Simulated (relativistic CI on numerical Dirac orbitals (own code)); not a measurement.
Sensitivity of the levels of Th XXXIX to α and to the nuclear radius

These numbers are calculated, not measured: Dirac-Coulomb-Breit CI, KLI orbitals optimised for each configuration, derivatives by finite differences, unscaled Slater integrals, QED left out (own radial code, finite nucleus).

Configuration list (outside the closed core [Kr] 4d10): 4f⁶, 4f⁵5s, 4f⁴5s². Levels of other configurations are missing.

With x = (α/α₀)² − 1 an excitation energy changes as ω = ω₀ + qx; K = 2q/ω₀ is the relative enhancement. Terms are leading LS components, so labels can repeat. The field-shift factor is F = δν/δ⟨r²⟩ for the transition from the lowest level.

Lowest level 4f⁶ ⁵D0.

| Level | ω₀ (cm⁻¹) | q (cm⁻¹) | K | F (GHz/fm²) |
| --- | --- | --- | --- | --- |
| 4f⁶ ⁵D1 | 60453.0 | 89020 | 2.95 | 7.79 |
| 4f⁶ ⁷F2 | 99018.1 | 126300 | 2.55 | 11.3 |
| 4f⁶ ³H6 | 121104.1 | 85770 | 1.42 | 8.87 |
| 4f⁶ ⁷F3 | 121818.4 | 135200 | 2.22 | 12.5 |
| 4f⁶ ⁷F4 | 137077.9 | 138600 | 2.02 | 13 |
| 4f⁶ ⁷F5 | 143433.4 | 131600 | 1.83 | 12.7 |
| 4f⁶ ⁷F0 | 145598.8 | 170000 | 2.33 | 15.5 |
| 4f⁶ ⁷F6 | 174950.5 | 173300 | 1.98 | 16.4 |
| 4f⁶ ³F2 | 176066.7 | 132100 | 1.5 | 13.3 |
| 4f⁶ ⁷F1 | 185874.6 | 189900 | 2.04 | 17.8 |
| 4f⁶ ³G3 | 187758.9 | 147500 | 1.57 | 14.7 |
| 4f⁶ ⁷F4 | 200251.1 | 156800 | 1.57 | 15.6 |
| 4f⁶ ⁵L7 | 201666.8 | 165000 | 1.64 | 16.3 |

At this charge energies of transitions that change n are usually good to better than 1 %, and those within a shell (Δn = 0) to a few per cent. Terms inside the open d or f shell come out 10 to 20 % too wide with unscaled integrals.
